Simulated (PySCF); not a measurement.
Isomers of C2H6GeS2. Theory: PySCF, PBE0-D3(BJ)/def2-SVP geometry optimisation, gas phase. Energies are electronic, without zero-point or thermal terms, for one conformer each. No frequencies were run at this level. Point groups hold within 0.08 Å.

Question: Order them by energy at this level, lowest first, and give relative energies in kcal/mol.
A. `[CH3:1][C:2](=[S:3])[GeH2:4][SH:5]` with C1–C2–Ge4–S5 65°, C2–Ge4–S5–H 63°
B. `[CH2:1]1[CH2:2][S:3][GeH2:4][S:5]1` with S5–C1–C2–S3 -60°, C1–C2–S3–Ge4 40°, C2–S3–Ge4–S5 -10°, S3–Ge4–S5–C1 -14°

Answer: B (0.0), A (32.1).

As drawn, the higher has an S–H bond and a C=S bond, which the lower lacks.

```tsv
SMILES	E (Eh)	E rel (kcal/mol)	dipole (D)	point group	A, B, C (MHz)
C1C[S][GeH2][S]1	-2952.06574	0.0	0.99	near C2	2440, 2337, 1258
C[C](=S)[GeH2][SH]	-2952.01457	32.1	1.03	C1	3218, 1134, 1058
```

How do the relative energies change in single points at PBE0/pcSseg-1 (no added dispersion term) on the same geometries?

```
            SMILES  PBE0-D3(BJ)/def2-SVP (kcal/mol)  PBE0/pcSseg-1 (kcal/mol)  shift
  C1C[S][GeH2][S]1                              0.0                       0.0    0.0
C[C](=S)[GeH2][SH]                             32.1                      30.4   -1.7
```

Each column counts from its own lowest isomer. The order is unchanged; the largest shift is 1.7 kcal/mol.

Wall-clock times with 11 atoms in the input: PBE0/pcSseg-1 NMR shielding (2 runs), 14 to 20 s each; PBE0-D3(BJ)/def2-SVP geometry optimisation (2 runs), 61 to 63 s each. They ran on one thread (processor not recorded). This isn't a like-for-like benchmark.
